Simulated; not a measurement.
Neutral roentgenium inside a hard spherical wall (all orbitals vanish at R), configuration held at [Rn] 5f14 6d10 7s1 and not refilled when levels cross. Method: scalar-relativistic Kohn-Sham, LDA (Slater exchange, VWN5 correlation), spin-unpolarised, spherical densities, point nucleus; computed with a radial shooting solver on a logarithmic mesh with Libxc functionals. Eigenvalues in eV, with the zero of energy where the potential of the charges vanishes at infinity; a dash marks a level that is unbound or too diffuse for the functional's potential to be trusted. A positive occupied level is held by the wall or, in an anion where self-interaction has pushed it up, behind a barrier. The pressure on the wall is -dE/dV.

R (bohr) = free: E (hartree) -45901.7872; kinetic (hartree) 61345.784; e(5f) -63.185; e(6p) -56.397; e(7s) -8.775; e(6d) -6.585; e(7p, empty) -0.888; e(7d, empty) -; pressure (GPa) 0
R (bohr) = 15: E (hartree) -45901.7872; kinetic (hartree) 61345.785; e(5f) -63.185; e(6p) -56.397; e(7s) -8.775; e(6d) -6.585; e(7p, empty) -0.881; e(7d, empty) 1.574; pressure (GPa) < 0.0001
R (bohr) = 12: E (hartree) -45901.7872; kinetic (hartree) 61345.785; e(5f) -63.185; e(6p) -56.397; e(7s) -8.775; e(6d) -6.585; e(7p, empty) -0.849; e(7d, empty) 2.276; pressure (GPa) < 0.0001
R (bohr) = 10: E (hartree) -45901.7871; kinetic (hartree) 61345.785; e(5f) -63.181; e(6p) -56.393; e(7s) -8.772; e(6d) -6.582; e(7p, empty) -0.761; e(7d, empty) 3.168; pressure (GPa) 0.00138
R (bohr) = 8: E (hartree) -45901.7864; kinetic (hartree) 61345.793; e(5f) -63.131; e(6p) -56.345; e(7s) -8.733; e(6d) -6.539; e(7p, empty) -0.426; e(7d, empty) 5.029; pressure (GPa) 0.0431
R (bohr) = 7: E (hartree) -45901.7836; kinetic (hartree) 61345.821; e(5f) -63.002; e(6p) -56.220; e(7s) -8.629; e(6d) -6.427; e(7p, empty) 0.049; e(7d, empty) 6.864; pressure (GPa) 0.255
R (bohr) = 5: E (hartree) -45901.7115; kinetic (hartree) 61346.327; e(5f) -61.266; e(6p) -54.579; e(7s) -7.108; e(6d) -4.957; e(7p, empty) 3.854; e(7d, empty) 16.711; pressure (GPa) 11.1
R (bohr) = 4: E (hartree) -45901.4059; kinetic (hartree) 61348.030; e(5f) -57.161; e(6p) -50.830; e(7s) -2.995; e(6d) -1.452; e(7p, empty) 11.689; e(7d, empty) 32.047; pressure (GPa) 93.1
R (bohr) = 3.5: E (hartree) -45900.8892; kinetic (hartree) 61350.563; e(5f) -52.521; e(6p) -46.728; e(7s) 2.380; e(6d) 2.678; e(7p, empty) 21.024; e(7d, empty) 47.882; pressure (GPa) 301
R (bohr) = 1.5: E (hartree) -45819.8096; kinetic (hartree) 61666.940; e(5f) 93.799; e(6p) 113.84; e(7s) 367.97; e(6d) 212.84; e(7p, empty) 495.84; e(7d, empty) 616.38; pressure (GPa) 272000

Timing: 10 timed runs behind this took 0.25 to 0.3 s of wall time each (median 0.28 s), on one thread (processor not recorded).
